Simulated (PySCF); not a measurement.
Compound: C7H15OPSi.
Structure used (PBE0-D3(BJ)/def2-SVP), in Å, numbered top down from 1:
```xyz
25
C7H15OPSi angstrom
C     -2.583   -2.782    0.585
C     -1.853   -1.601    0.167
C     -1.247   -0.607   -0.188
P     -0.424    0.829   -0.820
O     -0.888    1.269   -2.174
C     -0.682    2.108    0.439
Si    -0.261    3.815   -0.276
C      1.336    0.371   -0.784
C      1.917   -0.092    0.544
C      3.353   -0.577    0.415
H     -1.934   -3.470    1.147
H     -3.433   -2.510    1.229
H     -2.979   -3.322   -0.289
H     -1.753    2.102    0.698
H     -0.115    1.895    1.358
H      1.068    3.778   -0.957
H     -0.175    4.787    0.858
H     -1.312    4.270   -1.225
H      1.874    1.247   -1.186
H      1.419   -0.416   -1.553
H      1.875    0.734    1.275
H      1.286   -0.897    0.957
H      3.756   -0.902    1.386
H      3.422   -1.430   -0.279
H      4.010    0.217    0.027
```

The calculation used PySCF, PBE0-D3(BJ)/def2-SVP geometry optimisation, gas phase.

Take the most abundant isotopes and a rigid rotor. The values belong to one conformer with, in the numbering `[CH3:1][C:2]#[C:3][P@@:4](=[O:5])([CH2:6][SiH3:7])[CH2:8][CH2:9][CH3:10]`, C3–P4–C6–Si7 -165°, C3–P4–C8–C9 -55°, P4–C8–C9–C10 174°.

**Question.** Give the principal moments of inertia and the rotational constants in MHz.

**Answer.** Ia = 537.26, Ib = 790.79, Ic = 1120.99 u·Å²; 505379 MHz·u·Å²/I gives A = 940.7, B = 639.1, C = 450.8 MHz.

**Question.** Classify the top.

**Answer.** An asymmetric top. Ray's parameter κ = (2B − A − C)/(A − C) = -0.231; −1 is the prolate and +1 the oblate limit.

**Question.** What does the inertial defect say?

**Answer.** Not planar: Δ = Ic − Ia − Ib = -207.06 u·Å². For a rigid frame Δ = −2 Σ m c², so Σ m c² = 103.53 u·Å² lies off the ab plane: 18.85 from hydrogen and 84.68 from heavier atoms. The atom farthest from that plane is 1.81 Å away.

**Question.** Predict some low-J microwave lines.

**Answer.** The dipole components are |μa| = 3.08 D, |μb| = 1.86 D, |μc| = 3.42 D. The squared components, which scale the intensities, stand as 0.81 : 0.30 : 1.00 (a : b : c). Some of the stronger lines:

```tsv
type	branch	J(Ka,Kc)	MHz	lower level (cm⁻¹)
c	Q	4(2,3) ← 4(1,3)	422	0.401
b	Q	1(1,0) ← 1(0,1)	490	0.036
a	Q	3(1,2) ← 3(1,3)	1115	0.211
b	Q	2(2,1) ← 2(1,2)	1469	0.113
b	R	2(0,2) ← 1(1,1)	1814	0.046
b	Q	4(2,3) ← 4(1,4)	2208	0.341
c	Q	4(4,1) ← 4(3,1)	2594	0.490
b	Q	4(4,0) ← 4(3,1)	2597	0.490
b	R	3(1,2) ← 2(2,1)	2597	0.162
b	R	3(0,3) ← 2(1,2)	2872	0.113
a	R	3(1,3) ← 2(1,2)	2952	0.113
b	R	4(1,3) ← 3(2,2)	3886	0.271
a	R	4(0,4) ← 3(0,3)	3937	0.209
a	R	4(2,3) ← 3(2,2)	4308	0.271
c	R	3(2,1) ← 2(1,1)	4459	0.132
a	R	4(3,1) ← 3(3,0)	4537	0.339
a	R	4(1,3) ← 3(1,2)	4559	0.248
c	R	3(2,2) ← 2(1,2)	4739	0.113
b	R	3(2,1) ← 2(1,2)	5024	0.113
c	R	3(3,1) ← 2(2,1)	5284	0.162
c	R	4(3,1) ← 3(2,1)	6281	0.280
b	R	4(3,1) ← 3(2,2)	6566	0.271
c	R	4(4,0) ← 3(3,0)	7134	0.339
```

**Question.** Estimate the classical rotational partition function at 25 K, 50 K and 100 K.

**Answer.** Point group C1, symmetry number σ = 1; q = (√π/σ)·√((kT/h)³/(ABC)), k/h = 20836.6 MHz/K: 40500 at 25 K, 114000 at 50 K, 324000 at 100 K.

No PBE0-D3(BJ)/def2-SVP frequencies stand behind this structure, so it isn't proved a minimum. Zero-point vibration and centrifugal distortion are left out. A rigid rotor knows nothing of internal rotation, which can split or shift real lines.

Run time: the PBE0-D3(BJ)/def2-SVP geometry optimisation behind this (25 atoms in its input) took 12 min of wall time on one thread of Intel Xeon Platinum 8259CL, with a peak memory of 1 GiB. The host was shared, so the time is rough.
